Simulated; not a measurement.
Consider the formal exchange of groups at the Si–N bond: `[CH3][SnH2][SiH2]N` + `[CH3][InH][Cl]` → `[CH3][SnH2][SiH2][InH][Cl]` + CH₃NH₂.

Calculated with an electronic-structure code (gas phase, PBE0-D4/def2-TZVP geometries, no zero-point term in ΔE). CCSD(T)/CBS adds triple-zeta CCSD(T) − MP2 to the extrapolated MP2 energy (def2 sets, frozen cores). DFT in def2-TZVPP. B3LYP here is the variant with VWN-RPA as its local correlation; programs differ in this. def2 core potentials past Kr. For In, Sn outer-core shells are correlated without core-valence functions, which leaves a few kJ/mol of doubt a bond. Each species was taken in one conformer, which may not be the lowest.

Question: Is it downhill or uphill in electronic energy at CCSD(T)/CBS, and by how much? (Estimate.)

Answer: The calculation gave: Uphill: ΔE = +0.55 eV.

Question: What do these levels give: PBE-D4, B3LYP-D4, ωB97X-V, PBE, r2SCAN, PBE0, HF/def2-TZVPP, CCSD/def2-TZVPP, CCSD(T)/def2-TZVPP, HF/def2-QZVPP, MP2/def2-QZVPP, CCSD/CBS(def2)? (An estimate is asked.)

Answer: the program gave: PBE-D4 0.40, B3LYP-D4 0.51, ωB97X-V 0.53, PBE 0.44, r2SCAN 0.55, PBE0 0.46, HF/def2-TZVPP 0.61, CCSD/def2-TZVPP 0.56, CCSD(T)/def2-TZVPP 0.55, HF/def2-QZVPP 0.63, MP2/def2-QZVPP 0.62, CCSD/CBS(def2) 0.56 eV.

Largest T1 diagnostic among the species: 0.013.

The D4 term adds −0.06 eV with B3LYP and −0.04 eV with PBE0; it sums over pairs of atoms, weighted by their polarisabilities, and B3LYP, whose exchange is more repulsive, gets the larger term.

Wall times of runs on species here (7 to 13 atoms): PBE-D4/def2-TZVPP single point (4 runs), 1.1 to 3.4 s each on 2 to 4 threads, plus one NVIDIA H100 GPU for one of the runs; PBE0-D4/def2-TZVP vibrational analysis (3 runs), 25 s to 2.5 min each on 2 to 4 threads, plus one NVIDIA H100 GPU for one of the runs. They ran on AMD EPYC 7R13 or Arm Neoverse V1 (where recorded). Some hosts and some GPUs were shared, so the times are rough. The program was a development build.
